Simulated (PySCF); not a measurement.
Molecular orbitals of NaAt

BLYP at R = 2.822 Å; PySCF, scalar-relativistic core potentials, basis sets Na def2-SVPD, At def2-SVPD with ECP60. State: ¹Σ⁺ (singlet), closed shell. Only the outer orbitals are listed, counted within each symmetry, core potentials removing the inner ones.

| orbital | occ. | ε (eV) | on Na (%) | main shells (%) |
| --- | --- | --- | --- | --- |
| 3π | 2 | -29.84 | 100 | 100 Na p |
| 3π | 2 | -29.84 | 100 | 100 Na p |
| 6σ | 2 | -29.83 | 99 | 99 Na p |
| 7σ | 2 | -16.85 | 0 | 99 At s |
| 8σ | 2 | -5.28 | 16 | 84 At p, 13 Na s |
| 4π | 2 | -4.57 | 3 | 97 At p |
| 4π | 2 | -4.57 | 3 | 97 At p |
| 9σ | 0 | -2.46 | 99 | 86 Na s, 14 Na p |
| 5π | 0 | -0.45 | 109 | 108 Na p |
| 5π | 0 | -0.45 | 109 | 108 Na p |

Problem. Which are the highest filled and the lowest empty level, where do they sit, and how wide is the gap?

Solution. Highest filled 4π at -4.57 eV (in %: 97 At p); lowest empty 9σ at -2.46 eV (in %: 86 Na s, 14 Na p); the gap at BLYP is 2.11 eV.

| Item | Value |
| --- | --- |
| bond order (Mayer) | 0.75 |
| ⟨S²⟩ | 0.000 |
| charge on Na (Mulliken, basis-dependent) | 0.57 |
| charge on Na (Löwdin, basis-dependent) | 0.37 |
| dipole moment (positive dipole means Na(−)At(+)) | -8.39 D |

Shares are Mulliken populations and can fall outside 0 to 100 %.

These are scalar-relativistic numbers at best; spin–orbit coupling would shift them, the dissociation energy most.
